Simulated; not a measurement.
Results of a calculation; reference values are marked as such.
All-electron atom: Cn I in [Hg] 5f14 6p5 6d10 7s2 7d1 (a chosen configuration; the ground configuration is not known).

Code: a radial shooting solver on a logarithmic mesh with Libxc functionals. Model: scalar-relativistic Kohn-Sham, PBE, spin-polarised, spherical densities, finite nucleus; open shells are filled with parallel spins first (spin-orbit coupling, left out, can overturn this in heavy ions); Fermi nuclear charge, rms radius 6.07 fm (estimated from 0.836 A^(1/3) + 0.57 fm).

Energy parts (eV):
| part | energy |
|---|---|
| total | -1276395.52 |
| kinetic | 1688965.91 |
| electron-nucleus | -3400582.30 |
| Hartree | 453783.93 |
| exchange-correlation | -18563.06 |

Orbitals (lengths in bohr, moments of r in powers of bohr; r(max) is where P^2 peaks):
| orbital | occ. | eigenvalue (eV) | r(max) |
|---|---|---|---|
| 1s up | 1 | -192158.6 | 0.005271 |
| 1s down | 1 | -192158.5 | 0.005271 |
| 2s up | 1 | -39120.51 | 0.03430 |
| 2s down | 1 | -39120.46 | 0.03430 |
| 2p up | 3 | -29399.03 | 0.03185 |
| 2p down | 3 | -29398.96 | 0.03185 |
| 3s up | 1 | -10485.57 | 0.09934 |
| 3s down | 1 | -10485.51 | 0.09934 |
| 3p up | 3 | -7892.103 | 0.1079 |
| 3p down | 3 | -7892.048 | 0.1079 |
| 3d up | 5 | -6315.700 | 0.08951 |
| 3d down | 5 | -6315.644 | 0.08951 |
| 4s up | 1 | -2996.057 | 0.2203 |
| 4s down | 1 | -2995.975 | 0.2203 |
| 4p up | 3 | -2156.966 | 0.2467 |
| 4p down | 3 | -2156.883 | 0.2467 |
| 4d up | 5 | -1557.230 | 0.2495 |
| 4d down | 5 | -1557.142 | 0.2495 |
| 4f up | 7 | -1000.397 | 0.2103 |
| 4f down | 7 | -1000.313 | 0.2103 |
| 5s up | 1 | -779.9821 | 0.4391 |
| 5s down | 1 | -779.8119 | 0.4391 |
| 5p up | 3 | -501.0259 | 0.5033 |
| 5p down | 3 | -500.8769 | 0.5034 |
| 5d up | 5 | -282.9454 | 0.5537 |
| 5d down | 5 | -282.7566 | 0.5537 |
| 6s up | 1 | -146.3628 | 0.8708 |
| 6s down | 1 | -145.6316 | 0.8700 |
| 5f up | 7 | -83.5271 | 0.6124 |
| 5f down | 7 | -83.1808 | 0.6121 |
| 6p up | 3 | -71.2464 | 1.057 |
| 6p down | 2 | -70.4249 | 1.057 |
| 6d up | 5 | -16.4909 | 1.364 |
| 6d down | 5 | -15.9926 | 1.370 |
| 7s up | 1 | -15.7252 | 1.996 |
| 7s down | 1 | -15.6081 | 2.002 |
| 7d up | 1 | -0.8006 | 8.983 |

The highest occupied level is 7d up at -0.801 eV. The spin density at the nucleus is -24.36 e/bohr^3 (1s -12.40, 2s 4.94, 3s 5.34, 4s 2.21, 5s 5.23, 6s -53.31, 7s 23.63). The density falls to 0.001 e/bohr^3 at r = 4.07 bohr. Summed over all electrons, <r^2> = 180.4 bohr^2, which gives a Langevin (diamagnetic) susceptibility term of -143 x 10^-6 cm^3/mol.

The run behind this took 0.54 s (wall time) on one thread (processor not recorded).
